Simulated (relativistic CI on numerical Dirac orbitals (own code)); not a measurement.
**What each ingredient does to the levels of Ac X**

Base calculation: Dirac-Coulomb-Breit CI, KLI orbitals optimised for each configuration, a model potential for QED, unscaled Slater integrals.

CI space (outside the closed core [Xe] 4f14): 5d¹⁰6s², 5d¹⁰6s6p, 5d¹⁰6s6d, 5d¹⁰6s5f, 5d¹⁰6s6f, 5d⁹6s²5f, 5d¹⁰6p6d, 5d¹⁰6s6g, 5d¹⁰6s7s, 5d¹⁰5f6d, 5d⁹6s²6p, 5d¹⁰6p², 5d⁹5f6p², 5d¹⁰5f², 5d⁹5f³, 5d¹⁰5f6p, 5d⁹5f²6p. Double excitations out of closed p, d and f shells are left out; levels of such configurations are missing from the list, as are those of other unlisted configurations, and high levels can miss mixing partners. Some configurations lack a partner that the ground configuration has and come out too high, among them 5d⁹6s²6p.

Variants: (1) valence Slater integrals scaled by 0.9; (2) QED terms removed; (3) one mean potential for all configurations. Shifts of the energy above 5d¹⁰6s² ¹S0, in cm⁻¹, for the lowest level and the first level of each name with at least 55 % of one term (blank where a level changes its place among those of its configuration and J or its character, or is not in the variant):

| Level | Base | Δ(1) | Δ(2) | Δ(3) |
| --- | --- | --- | --- | --- |
| 5d¹⁰6s² ¹S0 | 0 | 0 | 0 | 0 |
| 5d¹⁰6s6p ³P°0 | 118128 | +1791 | +940 | +303 |
| 5d¹⁰6s6p ³P°1 | 128099 | +1309 | +939 | +375 |
| 5d¹⁰6s6p ³P°2 | 198632 | +1543 | +908 | +311 |
| 5d¹⁰6s6p ¹P°1 | 223992 | -208 | +911 | +556 |
| 5d¹⁰6s5f ³F°2 | 296594 | +1104 | +1146 | +853 |
| 5d¹⁰6s5f ³F°3 | 298077 | +1070 | +1139 | +833 |
| 5d¹⁰6s5f ³F°4 | 300759 | +1085 | +1122 | +786 |
| 5d¹⁰6p² ³P0 | 303388 | -1389 | +1925 | +129 |
| 5d¹⁰6s5f ¹F°3 | 311984 | -85 | +1134 | +789 |
| 5d¹⁰6p² ¹D2 | 368811 | +387 | +1822 | +338 |
| 5d¹⁰6p² ³P1 | 368943 | -223 | +1904 | +338 |
| 5d¹⁰6s6d ³D1 | 428441 | -506 | +1065 | +387 |
| 5d¹⁰6s6d ³D3 | 439080 | -325 | +1122 | +489 |

At this charge transitions that keep the count of f electrons are usually good to a few per cent. Levels and lines within the n = 5 or 6 shells can be off by up to 10 % or somewhat more, and those that change n by about 2 %, since core polarisation is missing. Levels that differ in their count of f electrons can be misplaced by several ten thousand cm⁻¹, since the correlation energy of f electrons is missing or only estimated; rates across such gaps can be off by orders of magnitude.

Ionisation energy from one configuration of each of the two ions, the ground ones as tabulated or assumed: base 144.028 eV; QED terms removed 144.154 eV. The NIST ASD value (theoretical) is 143.9 ± 2.2 eV.

LS names give the leading component of a level, which can be under half, so a name can repeat, a term be missing and a line seem to break the LS rules.

Timing: 4 timed runs behind this took 1.1 to 2.4 s of wall time each, on one thread of Arm Neoverse V2. The hosts were shared with other jobs, which can slow a run.
